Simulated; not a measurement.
Species: Fm3+. Configuration: [Xe] 4f14 5d10 5f11 6s1.75 6p6 7s0.25 (fractional occupations, a model configuration). All-electron calculation, scalar-relativistic Kohn-Sham, B86b exchange with PBE correlation, spin-polarised, spherical densities, point nucleus; open shells are filled with parallel spins first (spin-orbit coupling, left out, can overturn this in heavy ions). Program: a radial shooting solver on a logarithmic mesh with Libxc functionals.

Normalised radial functions P(r) = r R(r), r in bohr:

r,6p up,7s up
0.0007998,0.0022,0.0326
0.001093,0.0037,0.0388
0.001493,0.0059,0.0454
0.002039,0.0096,0.0520
0.002786,0.0155,0.0576
0.003806,0.0248,0.0607
0.005199,0.0390,0.0591
0.007103,0.0599,0.0499
0.009627,0.0881,0.0307
0.01315,0.1241,-0.0008
0.01797,0.1611,-0.0409
0.02455,0.1830,-0.0775
0.03353,0.1624,-0.0879
0.04581,0.0704,-0.0480
0.06259,-0.0890,0.0404
0.0855,-0.2324,0.1185
0.1168,-0.2049,0.0884
0.1583,0.0526,-0.0621
0.2163,0.3280,-0.1712
0.2955,0.2139,-0.0347
0.4037,-0.2760,0.2094
0.5514,-0.4982,0.1612
0.7534,-0.0167,-0.1978
1.029,0.6987,-0.3678
1.406,0.9595,-0.0526
1.921,0.6959,0.4640
2.603,0.3109,0.7068
3.557,0.0778,0.5416
4.859,0.0094,0.2239
6.638,0.0004,0.0443
9.068,0.0000,0.0034

6p up: eigenvalue -54.893 eV, 4 radial nodes at r = 0.0532, 0.151, 0.342, 0.759 bohr, <r> = 1.54 bohr, 90 % of the charge inside 2.21 bohr. 7s up: eigenvalue -25.415 eV, 6 radial nodes at r = 0.0131, 0.0550, 0.142, 0.308, 0.642, 1.45 bohr, <r> = 2.90 bohr, 90 % of the charge inside 4.10 bohr.

The run behind this took 0.7 s of wall time on one thread (processor not recorded).
